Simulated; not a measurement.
Molecule: C2H6BO, charge 0, multiplicity 2. It need not be the lowest isomer of its formula. SMILES: CC[B]O
Coordinates optimised at B3LYP-D3(BJ)/def2-TZVP:
```
C
H 1 1.0988
H 1 1.0988 2 105.04
C 1 1.5307 2 110.42 3 119.05
H 4 1.0914 1 111.10 2 -178.21
H 4 1.0914 5 107.26 1 121.59
H 4 1.0917 5 107.86 6 115.95
B 1 1.5635 2 106.70 3 -113.03
O 8 1.3448 1 122.83 2 55.94
H 9 0.9623 8 114.81 1 -180.00
```
Charge 0, spin multiplicity 2.

Property: atomisation energy (electronic, to ground-state atoms), in kJ/mol. Correlated levels leave the core frozen unless marked. UHF or UKS for open shells. No spin-orbit coupling. Non-relativistic. The coupled-cluster limit lacks core correlation, which all-electron functionals hold. CBS(X,Y): correlation extrapolated as X^-3; Hartree-Fock from the larger set.

| level | program | atomisation energy (kJ/mol) | minus last row |
|---|---|---|---|
| HF/cc-pVQZ | unnamed code | 2933.8 | -927.0 |
| r2SCAN/def2-TZVPD | unnamed code | 3897.1 | 36.3 |
| HSE06-D4/def2-TZVPD | unnamed code + dftd4 | 3899.7 | 38.9 |
| SCS-MP2/cc-pVDZ | unnamed code | 3615.0 | -245.8 |
| CCSD/cc-pVTZ | unnamed code | 3727.9 | -132.9 |
| CCSD(T)/6-31G* | unnamed code | 3529.8 | -331.0 |
| CCSD(T)/CBS(cc-pVTZ,cc-pVQZ) | unnamed code | 3860.8 | 0.0 |
